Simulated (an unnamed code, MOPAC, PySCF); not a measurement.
Dissociation curve of hexachlorodisiloxane, SMILES Cl[Si](Cl)(Cl)O[Si](Cl)(Cl)Cl, singlet. The Si1–Cl9 bond (Si1 also carries Cl, Cl, O; Cl9 carries nothing else) is stretched with both fragments frozen at the PBE0/def2-TZVP optimised geometry.

- UKS-B3LYP/6-31G* = PySCF with unrestricted B3LYP/6-31G*, spherical d
- PM7, restricted, heats of formation (MOPAC)
- AM1, restricted, heats of formation (MOPAC)
- UCCSD(T) = CCSD(T) on UHF/cc-pVDZ, frozen core (unnamed code)

Energies relative to the lowest point of each curve near equilibrium, in kJ/mol; the last columns give the difference from UCCSD(T):

| R / Å | UKS-B3LYP/6-31G* | PM7 | AM1 | UCCSD(T) | UKS-B3LYP/6-31G* − UCCSD(T) | PM7 − UCCSD(T) | AM1 − UCCSD(T) |
|---|---|---|---|---|---|---|---|
| 1.67 | 244.3 | 156.7 | 171.9 | 271.5 | -27.2 | -114.8 | -99.6 |
| 1.77 | 110.1 | 66.4 | 75.2 | 125.3 | -15.2 | -58.9 | -50.1 |
| 1.89 | 28.4 | 12.0 | 18.3 | 34.2 | -5.7 | -22.2 | -15.9 |
| 1.96 | 7.3 | 0.6 | 4.5 | 9.5 | -2.2 | -8.9 | -5.1 |
| 2.02 | 0.0 | 0.0 | 0.0 | 0.1 | -0.1 | -0.1 | -0.1 |
| 2.10 | 1.6 | 9.5 | 1.4 | 0.0 | 1.6 | 9.5 | 1.4 |
| 2.14 | 6.1 | 17.8 | 4.4 | 4.0 | 2.1 | 13.7 | 0.3 |
| 2.26 | 29.7 | 52.8 | 20.6 | 27.3 | 2.4 | 25.5 | -6.7 |
| 2.47 | 90.0 | 134.5 | 72.4 | 89.7 | 0.3 | 44.8 | -17.3 |
| 2.67 | 153.0 | 218.1 | 145.4 | 156.1 | -3.1 | 62.0 | -10.7 |
| 2.98 | 242.7 | 334.3 | 267.5 | 255.2 | -12.6 | 79.0 | 12.3 |
| 3.31 | 319.5 | 429.0 | 365.3 | 341.4 | -22.0 | 87.5 | 23.9 |
| 3.75 | 375.7 | 514.0 | 456.6 | 402.3 | -26.6 | 111.7 | 54.3 |
| 4.29 | 406.0 | 575.1 | 531.3 | 420.0 | -14.0 | 155.1 | 111.2 |
| 4.93 | 420.3 | 614.9 | 581.9 | 423.4 | -3.1 | 191.5 | 158.5 |
| 5.88 | — | 647.5 | 622.5 | 424.1 | — | 223.4 | 198.4 |

UKS-B3LYP/6-31G* is furthest from UCCSD(T) at 1.67 (-27.2 kJ/mol, below); its mean absolute difference over the points is 9.2 kJ/mol.

PM7 is furthest from UCCSD(T) at 5.88 (223.4 kJ/mol, above); its mean absolute difference over the points is 75.5 kJ/mol.

AM1 is furthest from UCCSD(T) at 5.88 (198.4 kJ/mol, above); its mean absolute difference over the points is 47.9 kJ/mol.

A dash means that the run gave no value there, or that the column was ended at a point which the program doubted or which failed a test of continuity chosen for this set; such a test can also cut sound points.

The unrestricted solution behind UKS-B3LYP/6-31G* changes between 4.93 and 5.88 Å, which can leave a kink. The unrestricted determinant behind UKS-B3LYP/6-31G* is spin-contaminated at 3.31 to 5.88 Å (<S²> up to 0.9, against 0.00 for a pure singlet). The restricted form behind PM7, AM1 keeps the bonding electrons paired and can't separate into open-shell fragments. The unrestricted determinant behind UCCSD(T) is spin-contaminated at 2.98 to 5.88 Å (<S²> up to 1.0, against 0.00 for a pure singlet).
